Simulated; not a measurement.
Input:
A basis named .json is the Basis Set Exchange file of that set.

Input:
```yaml
crystal:
  periodic: [false, false, false]
  atoms:
    - {symbol: Ni, position_ang: [-0.00000000, -0.00000000, -0.05083923]}
    - {symbol: H, position_ang: [0.00000000, 0.00000000, 1.42349857]}
basis:
  gaussian:
    orbitals: def2-TZVPPD.json
magnetization: {spin_polarized: true, initial_magnetization: 1}
correlation: {method: ccsd_t, electrons: outside_noble_gas}
```

Question: Predict the final energy.

Answer: -1507.76194 Eh (CCSD(T)/def2-TZVPPD). The basis has 84 functions. The reference for this NiH doublet is an unrestricted Hartree–Fock solution that is a saddle point in the orbitals (⟨S²⟩ = 0.78, T1 diagnostic 0.044). The lowest Hartree–Fock solution found is heavily spin-contaminated (⟨S²⟩ = 1.72) and gives a higher CCSD(T) energy, -1507.7534 Eh.
